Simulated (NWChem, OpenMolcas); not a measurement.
**How basis sets differ on CH2BCl2F (SMILES FB(Cl)CCl)**

CH2BCl2F: 7 atoms, total charge 0, spin state singlet. As SMILES, `FB(Cl)CCl`. Geometry: relaxed at PBE0-D4/def2-TZVP. This is one conformer, not always the lowest.

Each level gives the HOMO–LUMO gap (eV). The values are calculated.

```csv
level,kind,program,value (eV),CPU time
HF/ANO-R0 (sfX2C),Hartree–Fock,OpenMolcas,14.47,–
HF/ANO-RCC-MB (DKH2),Hartree–Fock,OpenMolcas,14.36,–
HF/STO-3G,Hartree–Fock,OpenMolcas,16.16,–
HF/3-21G,Hartree–Fock,NWChem,14.69,3.4 s
HF/6-31G* (spherical functions),Hartree–Fock,OpenMolcas,14.87,–
```

The values span 14.36 to 16.16 eV. A Hartree–Fock LUMO above zero doesn't converge with the basis: it sinks as sets grow more diffuse. Orbital gaps aren't excitation energies. CPU times are rough (shared hosts).

Hardware used for the timed runs behind this: one thread of various Arm Neoverse and Intel Xeon processors. The machines were shared with other jobs.
